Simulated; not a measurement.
Results of a calculation; reference values are marked as such.
Sg XV, configuration [Rn] 5f6. Code: a radial shooting solver on a logarithmic mesh with Libxc functionals. Model: scalar-relativistic Kohn-Sham, BLYP, spin-polarised, spherical densities, finite nucleus; open shells are filled with parallel spins first (spin-orbit coupling, left out, can overturn this in heavy ions); Fermi nuclear charge, rms radius 5.97 fm (estimated from 0.836 A^(1/3) + 0.57 fm).

Unscreened Slater integrals over Kohn-Sham orbitals (eV). They are taken over the spin-up orbitals.

integral,value
"F0(6p,6p)",21.780
"F2(6p,6p)",12.002
"F0(6p,5f)",25.074
"F2(6p,5f)",10.673
"G2(6p,5f)",4.7959
"G4(6p,5f)",3.9985
"F0(6p,6s)",23.216
"G1(6p,6s)",14.377
"F0(6p,5d)",25.881
"F2(6p,5d)",9.7176
"G1(6p,5d)",2.7189
"G3(6p,5d)",2.7488
"F0(5f,5f)",33.095
"F2(5f,5f)",17.151
"F4(5f,5f)",11.565
"F6(5f,5f)",8.6495
"F0(5f,6s)",27.897
"G3(5f,6s)",7.0243
"F0(5f,5d)",35.364
"F2(5f,5d)",18.196
"F4(5f,5d)",12.270
"G1(5f,5d)",22.577
"G3(5f,5d)",14.312
"G5(5f,5d)",10.370
"F0(6s,6s)",25.197
"F0(6s,5d)",29.038
"G2(6s,5d)",5.2152
"F0(5d,5d)",38.275
"F2(5d,5d)",20.286
"F4(5d,5d)",13.952

Derived for the open shells (J is the average intra-shell exchange parameter used in DFT+U). 5f: F4/F2 = 0.674, F6/F2 = 0.504, J = (286 F2 + 195 F4 + 250 F6)/6435 = 1.449 eV.

The run behind this took 0.45 s (wall time) on one thread (processor not recorded).
